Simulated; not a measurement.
Values are calculated unless marked as measured or tabulated.
All-electron atom: the thorium ion Th+ in [Rn] 6d1 7s2. Code: a radial shooting solver on a logarithmic mesh with Libxc functionals. Model: non-relativistic Kohn-Sham, exchange-only LDA, spin-polarised, spherical densities, point nucleus; open shells are filled with parallel spins first (spin-orbit coupling, left out, can overturn this in heavy ions); relativity is left out, which matters for an element this heavy.

Normalised radial functions P(r) = r R(r), r in bohr:

r           6p up
0.001061   0.0008
0.001715   0.0021
0.002772   0.0051
0.004479   0.0124
0.007239   0.0284
0.0117     0.0602
0.01891    0.1107
0.03055    0.1561
0.04938    0.1150
0.0798    -0.0841
0.1279    -0.2178
0.2067     0.0996
0.3341     0.2722
0.54      -0.3390
0.8726    -0.2029
1.41       0.7350
2.279      0.6890
3.683      0.1694
5.952      0.0096
9.619      0.0001

6p up: eigenvalue -29.550 eV, 4 radial nodes at r = 0.0674, 0.186, 0.426, 0.967 bohr, <r> = 1.92 bohr, 90 % of the charge inside 2.75 bohr.

The calculation behind this took 4.3 s of wall time on one thread (processor not recorded).
